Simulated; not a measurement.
Reactions of CH7BO2Si, SMILES `CO[SiH2]BO`.

Program: an electronic-structure code. Geometries: PBE0-D4/def2-TZVP. ΔE: electronic, gas phase. CBS: MP2 limit from def2 TZ/QZ plus the TZ coupled-cluster correction, frozen cores. This one scheme is used for every species. For Ge, Se outer-core shells are correlated without core-valence functions, which leaves a few kJ/mol of doubt a bond. Scalar relativity is left out up to krypton. One conformer a species, not always the lowest.

Question: Order these by ΔE at CCSD(T)/CBS, lowest first. (Estimate.)
A. `CO[SiH2]BO` + `NCCS` → `NCBO` + `CO[SiH2]CS`
B. `CO[SiH2]BO` + `OC[NH][GeH3]` → `CO[SiH2][NH][GeH3]` + `OBCO`
C. `CO[SiH2]BO` + SiH₄ → `CO[SiH2][SiH3]` + `BO`
D. `CO[SiH2]BO` + `N=C[SeH]` → `CO[SiH2][SeH]` + `N=CBO`
E. `CO[SiH2]BO` + `BC(=C)S` → `B[SiH2]BO` + `C=C(S)OC`
F. `CO[SiH2]BO` + H₂ → `BO` + `CO[SiH3]`
G. `CO[SiH2]BO` + `O[SiH2]N[SiH](O)F` → `CO[SiH2]N[SiH2]O` + `OB[SiH](O)F`
H. `CO[SiH2]BO` + `[NH2][ZnH]` → `OB[SiH3]` + `C[O][Zn][NH2]`

Answer: B (-143.7 kJ/mol), D (-131.1 kJ/mol), A (-63.2 kJ/mol), F (-35.4 kJ/mol), C (-11.8 kJ/mol), G (+22.2 kJ/mol), H (+63.9 kJ/mol), E (+183.7 kJ/mol).

Largest T1 diagnostic: 0.016, for `C[O][Zn][NH2]`.

Wall-clock times of runs on species here: PBE0-D4/def2-TZVP vibrational analysis (17 runs), 0.15 s to 3.5 min each. They ran on 2 to 4 threads of various AMD EPYC, Arm Neoverse and Intel Xeon processors (where recorded). Some shared hosts; development build.
